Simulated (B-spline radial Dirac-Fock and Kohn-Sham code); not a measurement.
**Form factor and incoherent scattering function of Po⁵²⁺**

System: the Po⁵²⁺ ion, [Ar] 3d10 4s2 4p2.

These are calculated numbers from a radial atomic solver; the model is Dirac-Fock densities. f₀ is the Fourier transform of the spherical electron density, S the Waller-Hartree incoherent function, and s = sin θ/λ.

| s (Å⁻¹) | f₀ | S |
| --- | --- | --- |
| 0 | 32.000 | 0.000 |
| 0.09 | 31.937 | 0.068 |
| 0.11 | 31.906 | 0.101 |
| 0.12 | 31.888 | 0.120 |
| 0.14 | 31.848 | 0.163 |
| 0.17 | 31.776 | 0.240 |
| 0.2 | 31.690 | 0.330 |
| 0.23 | 31.592 | 0.434 |
| 0.26 | 31.480 | 0.551 |
| 0.31 | 31.266 | 0.773 |
| 0.35 | 31.070 | 0.974 |
| 0.41 | 30.737 | 1.311 |
| 0.48 | 30.294 | 1.749 |
| 0.56 | 29.721 | 2.300 |
| 0.65 | 29.003 | 2.967 |
| 0.75 | 28.131 | 3.744 |
| 0.87 | 27.005 | 4.699 |
| 1.01 | 25.622 | 5.807 |
| 1.17 | 24.005 | 7.033 |
| 1.36 | 22.106 | 8.409 |
| 1.58 | 20.015 | 9.892 |
| 1.84 | 17.761 | 11.510 |
| 2.13 | 15.544 | 13.168 |

f₀ starts at the number of electrons, 32, and has fallen to half at s ≈ 2.07 Å⁻¹. The sum of ⟨r²⟩ over the electrons is 1.060 bohr².
